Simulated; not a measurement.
Born–Oppenheimer molecular dynamics of Cl2H2OSn (6 atoms, charge 0, multiplicity 1). It starts from a relaxed structure.

Theory: RKS B3LYP/def2-SVP.

| Item | Value |
| --- | --- |
| ensemble | NVT, Langevin thermostat |
| time step | 0.5 fs |
| steps asked | 250 |
| set temperature | 500 K |
| friction | 0.02 /fs |
| seed | 360102 |

Frames 2.5 fs apart, positions in Å, forces in eV/Å.

Velocities at 70.0 fs (Å/ps):

```
Sn 1.32 -1.50 -0.71
H -32.34 -0.54 -30.07
Cl 0.08 4.06 -2.38
Cl -2.58 -1.87 1.59
O 1.73 4.94 9.37
H 2.31 -27.11 10.68
```

```xyz
6
Properties=species:S:1:pos:R:3:forces:R:3 time_fs=70.0 energy_less_start_eV=0.332 T=430
Sn 0.033 -0.029 0.296 0.02 0.71 0.22
H 0.318 0.245 2.024 0.10 0.18 -0.78
Cl 1.831 -0.102 -1.253 -0.03 -0.09 0.34
Cl -1.265 1.754 -0.718 0.30 -0.83 0.53
O -0.889 -1.761 0.315 -0.31 -0.75 -0.14
H -0.403 -2.607 0.418 -0.09 0.78 -0.17
6
Properties=species:S:1:pos:R:3:forces:R:3 time_fs=72.5 energy_less_start_eV=0.375 T=421
Sn 0.036 -0.034 0.294 -0.11 0.75 -1.00
H 0.240 0.255 1.927 0.38 0.41 0.51
Cl 1.833 -0.089 -1.259 -0.05 -0.11 0.37
Cl -1.270 1.748 -0.711 0.29 -0.82 0.47
O -0.881 -1.753 0.339 -0.06 -1.80 -0.07
H -0.418 -2.635 0.431 -0.45 1.56 -0.27
6
Properties=species:S:1:pos:R:3:forces:R:3 time_fs=75.0 energy_less_start_eV=0.485 T=494
Sn 0.040 -0.037 0.294 -0.21 0.68 -2.20
H 0.165 0.286 1.858 0.55 0.65 1.75
Cl 1.837 -0.080 -1.264 -0.11 -0.13 0.43
Cl -1.276 1.746 -0.698 0.28 -0.82 0.39
O -0.871 -1.751 0.363 -1.41 0.80 -0.35
H -0.464 -2.593 0.452 0.90 -1.18 -0.02
6
Properties=species:S:1:pos:R:3:forces:R:3 time_fs=77.5 energy_less_start_eV=0.447 T=589
Sn 0.044 -0.041 0.293 -0.12 1.06 -1.54
H 0.112 0.386 1.871 0.51 0.45 1.11
Cl 1.840 -0.072 -1.268 -0.12 -0.15 0.45
Cl -1.283 1.746 -0.684 0.27 -0.83 0.31
O -0.862 -1.747 0.389 -1.12 -0.04 -0.20
H -0.469 -2.611 0.463 0.57 -0.49 -0.12
6
Properties=species:S:1:pos:R:3:forces:R:3 time_fs=80.0 energy_less_start_eV=0.460 T=507
Sn 0.049 -0.045 0.294 0.01 1.83 -0.13
H 0.095 0.518 1.939 0.45 -0.13 -0.33
Cl 1.840 -0.067 -1.272 -0.09 -0.17 0.44
Cl -1.286 1.745 -0.671 0.25 -0.83 0.24
O -0.852 -1.742 0.412 -0.24 -2.42 0.01
H -0.449 -2.659 0.448 -0.38 1.72 -0.24
6
Properties=species:S:1:pos:R:3:forces:R:3 time_fs=82.5 energy_less_start_eV=0.524 T=385
Sn 0.052 -0.048 0.294 0.07 2.38 0.79
H 0.118 0.647 2.004 0.37 -0.67 -1.25
Cl 1.839 -0.060 -1.274 -0.07 -0.20 0.41
Cl -1.288 1.742 -0.659 0.21 -0.82 0.19
O -0.845 -1.743 0.434 -0.92 -0.70 0.04
H -0.458 -2.624 0.412 0.35 0.02 -0.18
6
Properties=species:S:1:pos:R:3:forces:R:3 time_fs=85.0 energy_less_start_eV=0.561 T=252
Sn 0.055 -0.050 0.294 0.12 2.59 0.96
H 0.154 0.721 1.997 0.32 -0.87 -1.37
Cl 1.839 -0.053 -1.276 -0.06 -0.24 0.39
Cl -1.286 1.735 -0.650 0.14 -0.76 0.13
O -0.841 -1.746 0.454 -1.44 0.58 0.19
H -0.425 -2.584 0.384 0.92 -1.30 -0.29
6
Properties=species:S:1:pos:R:3:forces:R:3 time_fs=87.5 energy_less_start_eV=0.454 T=402
Sn 0.059 -0.049 0.294 0.08 2.46 0.62
H 0.190 0.739 1.924 0.33 -0.76 -0.93
Cl 1.834 -0.052 -1.278 -0.01 -0.26 0.33
Cl -1.286 1.727 -0.642 0.08 -0.70 0.07
O -0.839 -1.751 0.472 0.13 -2.07 -0.10
H -0.326 -2.602 0.374 -0.61 1.32 0.00
6
Properties=species:S:1:pos:R:3:forces:R:3 time_fs=90.0 energy_less_start_eV=0.345 T=520
Sn 0.063 -0.047 0.294 -0.16 1.77 -0.54
H 0.240 0.703 1.799 0.45 -0.15 0.37
Cl 1.831 -0.053 -1.277 0.03 -0.28 0.27
Cl -1.292 1.717 -0.635 0.03 -0.65 0.04
O -0.837 -1.758 0.484 0.37 -1.70 -0.17
H -0.255 -2.556 0.365 -0.72 1.00 0.03
6
Properties=species:S:1:pos:R:3:forces:R:3 time_fs=92.5 energy_less_start_eV=0.409 T=395
Sn 0.067 -0.044 0.294 -0.56 0.96 -1.80
H 0.330 0.677 1.699 0.66 0.54 1.75
Cl 1.832 -0.055 -1.272 0.06 -0.30 0.17
Cl -1.298 1.706 -0.629 0.00 -0.60 0.04
O -0.834 -1.769 0.491 -1.19 0.94 0.13
H -0.214 -2.462 0.375 1.04 -1.53 -0.30
6
Properties=species:S:1:pos:R:3:forces:R:3 time_fs=95.0 energy_less_start_eV=0.321 T=540
Sn 0.071 -0.039 0.292 -0.59 1.04 -1.38
H 0.458 0.677 1.694 0.56 0.38 1.38
Cl 1.836 -0.055 -1.267 0.08 -0.32 0.08
Cl -1.308 1.698 -0.626 0.00 -0.59 0.10
O -0.829 -1.776 0.502 0.59 -0.65 -0.22
H -0.124 -2.449 0.374 -0.66 0.14 0.04
6
Properties=species:S:1:pos:R:3:forces:R:3 time_fs=97.5 energy_less_start_eV=0.291 T=483
Sn 0.073 -0.035 0.289 -0.13 1.55 -0.03
H 0.613 0.691 1.747 0.04 -0.24 0.05
Cl 1.841 -0.057 -1.264 0.10 -0.32 -0.02
Cl -1.317 1.690 -0.622 0.02 -0.57 0.16
O -0.824 -1.779 0.514 1.77 -1.49 -0.46
H -0.065 -2.448 0.365 -1.79 1.07 0.29
```

Of the whole run (125 fs, mean temperature of the second half 477 K): A run of 0.12 ps of so small a system gives no equilibrium averages.

The run took 9.2 min on 2 threads of Arm Neoverse V1 (shared host), peak memory 0.19 GiB.
